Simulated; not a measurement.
## Ligand exchange: AuF + H2S → AuSH + HF

Species: AuF, singlet; H2S (hydrogen sulfide) `S`, singlet; AuSH `[SH][Au]`, singlet; HF (hydrogen fluoride), singlet. The partners trade F for SH: Au–F and H–SH bonds give way to Au–SH and H–F.

Shapes, held fixed at every level: PBE0-D4/def2-TZVP. Programs: an electronic-structure code. The zero-point and thermal change to 298 K, harmonic and unscaled (PBE0-D4/def2-TZVP), is +4.9 kJ/mol.

```json
{"level": "HF/def2-TZVPP", "kind": "Hartree–Fock", "ΔH(298 K) (kJ/mol)": "-122.6", "less CCSD(T)/def2-TZVPP": "+34.4", "core time (sum over the molecules)": "–"}
{"level": "SPW92/def2-TZVPP", "kind": "LDA", "ΔH(298 K) (kJ/mol)": "-170.3", "less CCSD(T)/def2-TZVPP": "-13.3", "core time (sum over the molecules)": "3.3 s"}
{"level": "PBE-D4/def2-TZVPP", "kind": "GGA", "ΔH(298 K) (kJ/mol)": "-150.4", "less CCSD(T)/def2-TZVPP": "+6.6", "core time (sum over the molecules)": "6.2 s"}
{"level": "r2SCAN-D4/def2-TZVPP", "kind": "meta-GGA", "ΔH(298 K) (kJ/mol)": "-149.4", "less CCSD(T)/def2-TZVPP": "+7.6", "core time (sum over the molecules)": "11 s"}
{"level": "B3LYP-D4/def2-TZVPP", "kind": "global hybrid", "ΔH(298 K) (kJ/mol)": "-143.6", "less CCSD(T)/def2-TZVPP": "+13.4", "core time (sum over the molecules)": "6.6 s"}
{"level": "wB97M-V/def2-TZVPP", "kind": "range-separated hybrid", "ΔH(298 K) (kJ/mol)": "-136.8", "less CCSD(T)/def2-TZVPP": "+20.2", "core time (sum over the molecules)": "18 s"}
{"level": "CCSD/def2-SVP", "kind": "coupled cluster or CI", "ΔH(298 K) (kJ/mol)": "-138.7", "less CCSD(T)/def2-TZVPP": "+18.3", "core time (sum over the molecules)": "–"}
{"level": "CCSD(T)/def2-TZVPP", "kind": "coupled cluster or CI", "ΔH(298 K) (kJ/mol)": "-157.0", "less CCSD(T)/def2-TZVPP": "0.0", "core time (sum over the molecules)": "25 s"}
```

The highest level, CCSD(T)/def2-TZVPP, gives ΔH(298 K) = -157.0 kJ/mol; the levels span -170.3 to -122.6. The column of differences is taken from that level and isn't an error. No measured value is set beside it here. T1 is large for AuF (0.030), AuSH (0.025), so single-reference values are less sure there. For atoms past krypton def2 sets carry core potentials with scalar relativity. Outer-core shells of Au are correlated in most correlated rows, in sets that cover them unevenly. Core time is wall time times threads, on shared x86 and Arm servers, and rough.

Time and hardware: 32 timed runs behind this (inputs of 2 to 3 atoms) took 0.15 to 16 s of wall time each (median 0.82 s), on 2 threads (processor not recorded). Of these: CCSD(T)/def2-SVP single point (4 runs), 0.15 to 2.4 s each; B3LYP-D4/def2-TZVPP single point (4 runs), 0.25 to 2 s each; PBE-D4/def2-TZVPP single point (4 runs), 0.2 to 1.7 s each; CCSD(T)/def2-TZVPP single point (4 runs), 0.25 to 9 s each; wB97M-V/def2-TZVPP single point (4 runs), 0.55 to 5.5 s each; PBE0-D4/def2-TZVP vibrational analysis (4 runs), 1.2 to 16 s each. The times give a sense of scale, and aren't a controlled comparison. The program was a development build.
